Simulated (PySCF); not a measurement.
**Unknown compound**

An unknown has the formula C2H2Br4. Its calculated NMR data are:

$^{1}$H NMR (400 MHz, computed): δ 5.88 (s, 2H).

$^{13}$C{$^{1}$H} NMR (computed): δ 86.4 (CH).

Level of theory: NMR shieldings at PBE0/pcSseg-2/GIAO, structure optimised with PBE0-D3(BJ)/def2-TZVP, in PySCF (no relativistic terms, one computed conformer, rapidly exchanging positions averaged, no solvent).

References, each an isolated molecule treated in the same way: TMS for $^{1}$H, $^{13}$C.

Problem. Propose a structure and justify it.

Solution. 
1. The formula gives 0 degrees of unsaturation.
2. 1 carbon signal for 2 carbons: some carbons are equivalent by symmetry or fast rotation.
3. Carbon types of the structure: 2 × CH, which accounts for all hydrogens.
4. δC 86.4: sp3 CH bonded to 2 Br.
5. δH 5.88: hydrogen on an sp3 CH bonded to 2 Br; its carbon carries Br, an electronegative neighbour.

Structure: 1,1,2,2-tetrabromoethane (C(C(Br)Br)(Br)Br).

This is the structure that produced the data.

The calculation has no spin–orbit term, so carbons bonded to Br come out too deshielded (the heavy-atom effect is absent). Shifts are as computed. Against solution values, carbons near 30 ppm lie about +3 ppm off and those near 130 ppm about +9 ppm; carbons on Br a further +13 ppm. Of 1211 compounds with measured shifts, 218 miss one by over three times the rms of a fit or turn the order of signals round; such compounds aren't used in these exercises.

The PBE0/pcSseg-2 NMR shielding run behind this (8 atoms in its input) took 2 min of wall time on one thread of Arm Neoverse V1, with a peak memory of 1.8 GiB. The host was shared with other jobs, which can slow a run.
